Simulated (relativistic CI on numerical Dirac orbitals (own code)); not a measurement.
# Radial parameters of No91+

Calculated at this level of theory: Dirac-Coulomb-Breit CI, KLI orbitals optimised for each configuration, model QED (radiative potential, 1s self-energy scaled to tabulated hydrogen-like ionisation energies), unscaled Slater integrals (own radial code, finite nucleus).

Slater integrals F^k, G^k are unscaled and averaged over j, outside the closed core [Ne]; ζ comes from projecting the Hamiltonian with its Breit term on Σ l·s of the shell.

- 3p: ζ(3p) = 9.8829e+06 cm⁻¹; <r>(3p) = 0.119, <r^2>(3p) = 0.01659 (bohr units).
- 3d: ζ(3d) = 1.1824e+06 cm⁻¹; <r>(3d) = 0.108, <r^2>(3d) = 0.01343 (bohr units).
- 4p: ζ(4p) = 4.0381e+06 cm⁻¹; <r>(4p) = 0.2257, <r^2>(4p) = 0.05835 (bohr units).

Averages of the first 10 configurations, taken without configuration mixing, which lowers the lowest level and can move excited configurations by several eV; other configurations of the list can lie among them:

| Configuration | Parity | States | Average energy above the lowest level (eV) |
| --- | --- | --- | --- |
| 3s | even | 2 | 0.2 |
| 3p | odd | 6 | 1497.9 |
| 3d | even | 10 | 2608.5 |
| 4s | even | 2 | 7339.7 |
| 4p | odd | 6 | 7950.6 |
| 4d | even | 10 | 8401.1 |
| 4f | odd | 14 | 8554.5 |
| 5s | even | 2 | 10562.0 |
| 5p | odd | 6 | 10867.0 |
| 5d | even | 10 | 11092.4 |

Run time: the calculation behind this took 0.41 s on one thread (processor not recorded).
